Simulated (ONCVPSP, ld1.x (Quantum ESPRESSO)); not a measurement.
**Hardness and transferability of assorted potentials**

Generated with ld1.x 7.5 (TM, RRKJ, ultrasoft, PAW), atompaw 4.2 or ONCVPSP 4.0.1. The cutoff is in Ry: for ld1.x and atompaw files where the sum of valence levels is converged to 10 mRy in a Bessel basis, for ONCV files where the hardest occupied wave has 1 mHa per electron of residual kinetic energy. The error is the largest all-electron minus pseudo excitation energy over each file’s own four to seven test configurations (ionisations up to +4, promotions, holes and added fractions of an electron), all of which were solved. The labels leave out finer settings (local radius, basis sizes, second energies), which also bear on the numbers. Spin-polarised tests are not counted. The rows are a selection from randomly drawn settings: files with unsolved tests, undetermined cutoffs or missed reference levels are left out.

A true bound ghost makes a file unfit for plane-wave use even where its test errors are small: the radial tests pick states by their node count and pass the ghost by.

| element | potential | cutoff (Ry) | largest error (meV) | bound ghosts |
| --- | --- | --- | --- | --- |
| Al | PAW, PBEsol, scalar-relativistic, rc 2.30/1.70 (sp), local smoothed, core correction yes, reference 3s2 3p0.5 | 6 | -19 | none |
| Os | ONCV, PBE, fully relativistic, rc 1.85/1.50/2.20 (spd), local smoothed, core correction yes, reference 5s2 5p6 5d6 6s2, qcut 6.9/10.5/7, projectors 2/2/3 | 69 | -17 | d5/2 |
| Pb | ONCV, PBEsol, scalar-relativistic, rc 1.85/2.25/1.50 (spd), local smoothed, core correction yes, reference 5d10 6s2 6p2, qcut 2/2.2/7.3, projectors 1/3/1 | 52 | -31 | s, p |
| Pb | ONCV, Wu-Cohen, scalar-relativistic, rc 1.25/1.60/1.25 (spd), local d, core correction no, reference 5s2 5p6 5d10 6s2 6p2, qcut 9.3/7.5/14.3, projectors 3/2/0 | 87 | -192 | none |
| Pb | TM semilocal, PBE, scalar-relativistic, rc 1.50/2.80 (sp), local s, core correction yes, reference 6s2 6p2 | 45 | -575 | none |
| Ac | TM semilocal, LDA (PZ), scalar-relativistic, rc 3.65/2.05/4.10/3.25 (spdf), local p, core correction yes, reference 6d1 7s2 7p0 | 8 | -60 | p |
| Bk | TM, PBE, scalar-relativistic, rc 2.50/4.98/2.65/1.50 (spdf), local p, core correction no, reference 5f9 6d0 7s1.75 7p0.25 | 140 | -713 | none |

(1) Fill in the row for Zr: ONCV, PBE, scalar-relativistic, rc 1.95/1.70/2.15 (spd), local smoothed, core correction yes, reference 4s2 4p6 4d2 5s1.5, qcut 7.6/7.3/8.1, projectors 2/3/2.

(2) Fill in the row for Re: PAW, PBEsol, scalar-relativistic, rc 2.70/2.95/2.75 (spd), local smoothed, core correction yes, reference 5d5 6s1 6p0.

## Answers

(1) cutoff 35 Ry, largest error -4.1 meV, bound ghosts: none.

(2) cutoff 12 Ry, largest error -155 meV, bound ghosts: none.

Time and hardware: 9 timed runs behind this took 1.3 to 5.7 s of wall time each (median 2.8 s), on one thread (processor not recorded).
